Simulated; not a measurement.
Spin states of Ta(O)F3, started from a rough parent molecule geometry. Each multiplicity (1, 3) was relaxed separately from this start (or a copy with other small noise):

```xyz
5

Ta     0.0236    -0.0056     0.0004
O      1.0257     0.5306    -1.2592
F      1.0171    -0.9106     1.2392
F     -1.2926    -1.0789    -0.7483
F     -0.7738     1.4645     0.7679
```

Charge 0. Energies are electronic, without zero-point terms. Runs at multiplicity 5 are not shown (unconverged, doubtful or too high), so this orders the listed states alone. The multiplicity alone is fixed; the spatial state is the one that the search reached.

Question: Give the order of the spin states from PBE0/def2-TZVP with def2 ECPs (unrestricted).

Answer: Singlet < triplet. The singlet lies lowest; the triplet follows 92.9 kcal/mol above it.

```
state    ΔE (kcal/mol)  <S²>  point group                                                           bonding  Hessian
-------  -------------  ----  -----------  ----------------------------------------------------------------  -------
singlet            0.0  0.00          C3v                                           same bonds, tetrahedral  minimum
triplet           92.9  2.00           Cs  same bonds, four-coordinate with largest angles of 148° and 140°  minimum
```

- singlet: distances Ta1–O2 1.707 Å, Ta1–F3 1.867 Å, Ta1–F4 1.867 Å, Ta1–F5 1.867 Å; angles at Ta1 108, 108, 108, 111, 111, 111°.
- triplet: distances Ta1–O2 1.945 Å, Ta1–F3 1.864 Å, Ta1–F4 1.864 Å, Ta1–F5 1.871 Å; angles at Ta1 91, 91, 100, 100, 140, 148°.

Spin–orbit coupling is left out, which matters for heavy atoms.
